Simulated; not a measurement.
Values are calculated unless marked as measured or tabulated.
All-electron atom: P2+ in [Ne] 3s2 3p1.

Code: a radial shooting solver on a logarithmic mesh with Libxc functionals. Model: non-relativistic Kohn-Sham, LDA (Slater exchange, Perdew-Wang correlation), spin-polarised, spherical densities, point nucleus; open shells are filled with parallel spins first.

Energy parts (eV):
total: -9221.472
kinetic: 9201.946
electron-nucleus: -21693.930
Hartree: 3846.891
exchange-correlation: -576.378

Orbitals (lengths in bohr, moments of r in powers of bohr; <r^-3> diverges for s and p1/2):
| orbital | occ. | eigenvalue (eV) | <1/r> | <r^-3> | <r^4> | <r> |
|---|---|---|---|---|---|---|
| 1s up | 1 | -2093.991 | 14.52 | - | 0.0005518 | 0.1043 |
| 1s down | 1 | -2093.827 | 14.52 | - | 0.0005517 | 0.1043 |
| 2s up | 1 | -195.7904 | 2.799 | - | 0.1955 | 0.5234 |
| 2s down | 1 | -195.5986 | 2.800 | - | 0.1946 | 0.5231 |
| 2p up | 3 | -148.1884 | 2.707 | 62.93 | 0.1922 | 0.4858 |
| 2p down | 3 | -147.9495 | 2.708 | 62.94 | 0.1909 | 0.4854 |
| 3s up | 1 | -34.4422 | 0.7884 | - | 19.21 | 1.743 |
| 3s down | 1 | -33.2374 | 0.7867 | - | 19.72 | 1.749 |
| 3p up | 1 | -24.8978 | 0.6891 | 5.652 | 32.55 | 1.957 |
| 3p down | 0 | -23.7548 | 0.6836 | 5.568 | 34.43 | 1.976 |

The highest occupied level is 3p up at -24.898 eV. Spin moment in Bohr magnetons: 1.

Run time: the calculation behind this needed 0.1 s on one thread (processor not recorded).
